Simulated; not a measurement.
Computed with an electronic-structure code on PBE0-D4/def2-TZVP structures; ΔE is electronic, products minus reactants. CBS: MP2 limit from def2 TZ/QZ plus the TZ coupled-cluster correction, frozen cores. Functionals use def2-TZVPP. HSE06 is defined as in plane-wave codes. Elements past krypton have def2 core potentials. For In outer-core shells are correlated without core-valence functions, which leaves a few kJ/mol of doubt a bond.

`C=[C]([SiH3])[InH2]` + `FC1(F)C[SiH2]1` → `FC1([SiH3])C[SiH2]1` + `C=[C](F)[InH2]`  (redistribution)

(1) Is it downhill or uphill in electronic energy at CCSD(T)/CBS, and by how much? (An estimate is asked.)

(2) What do these levels give: PBE-D4, revPBE-D4, BLYP-D4, B97M-V, BHLYP-D4, revPBE, PBE0, r2SCANh, HSE06, HF/def2-SVP, HF/def2-TZVPP, HF/def2-QZVPP? (Estimate.)

(3) What do rigid-rotor, harmonic-oscillator terms from PBE0-D4/def2-TZVP frequencies (298.15 K, 1 bar) make of the CCSD(T)/CBS value? (Estimate.)

Largest T1 diagnostic among the species: 0.014.

Results:

(1) The calculation gave: Uphill: ΔE = +4.8 kcal/mol.

(2) The calculation gave: PBE-D4 3.0, revPBE-D4 2.9, BLYP-D4 2.4, B97M-V 3.9, BHLYP-D4 4.7, revPBE 3.0, PBE0 4.1, r2SCANh 4.1, HSE06 4.2, HF/def2-SVP 7.6, HF/def2-TZVPP 6.2, HF/def2-QZVPP 6.2 kcal/mol.

(3) The program gave: ΔZPE = -0.3 kcal/mol, ΔH = +4.6 kcal/mol, ΔS = 2 J/(mol·K), ΔG = +4.4 kcal/mol.

From r2SCAN to r2SCAN0 (25 % exact exchange), in def2-TZVPP and without D4, ΔE moves by +0.8 kcal/mol. Leaving LDA and LC-ωPBE aside and taking each functional with its dispersion term where it has one, the values, not all of them listed here, spread over 2.7 kcal/mol, from BLYP-D4 to PBE-QIDH. At CCSD(T), def2-SVP lies +1.3 kcal/mol from the extrapolated value and def2-TZVPP +0.2 kcal/mol.

Wall times of runs on species here (8 to 12 atoms): revPBE-D4/def2-TZVPP single point (4 runs), 1.8 to 3.2 s each; PBE-D4/def2-TZVPP single point (4 runs), 2.2 to 3.7 s each; PBE0-D4/def2-TZVPP single point (4 runs), 2.5 to 4.2 s each; B97M-V/def2-TZVPP single point (4 runs), 8.5 to 14 s each; PBE0-D4/def2-TZVP relaxation (4 runs), 34 to 42 s each; PBE0-D4/def2-TZVP vibrational analysis (4 runs), 2.3 to 3.2 min each. They ran on 2 to 4 threads of Arm Neoverse V1 or Arm Neoverse V2. The hosts were shared, so the times are rough. The program was a development build.
